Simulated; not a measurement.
Results of a calculation; reference values are marked as such.
Correlation energies from several functionals, in hartree. Species: Mg [Ne] 3s2; Re2+ [Xe] 4f14 5d5; Ga27+ [He] 2s2; Og [Rn] 5f14 6d10 7s2 7p6. Level of theory: non-relativistic Kohn-Sham, LDA (Slater exchange, Perdew-Wang correlation), spin-polarised, spherical densities, point nucleus (a radial shooting solver on a logarithmic mesh with Libxc functionals). Every spin shell is full or empty, so the densities are truly spherical. Functionals are evaluated on that one density, not self-consistently.

| functional | Mg | Re2+ | Ga27+ | Og |
|---|---|---|---|---|
| PW92 | -0.88730 | -7.5881 | -0.46550 | -12.886 |
| VWN5 | -0.89142 | -7.6203 | -0.46727 | -12.934 |
| Wigner | -0.60485 | -3.8551 | -0.22085 | -6.4051 |
| Chachiyo | -0.87014 | -7.5001 | -0.46152 | -12.761 |
| PW91 | -0.44786 | -4.7628 | -0.14726 | -8.3890 |
| OP (B88) | -0.44371 | -3.8548 | -0.16691 | -6.4985 |
| revTPSS | -0.42624 | -4.4646 | -0.11680 | -7.9058 |
| B95 | -0.46849 | -5.4946 | -0.20286 | -9.8551 |

Time and hardware: 4 timed runs behind this took 0.05 to 0.24 s of wall time each, on one thread (processor not recorded).
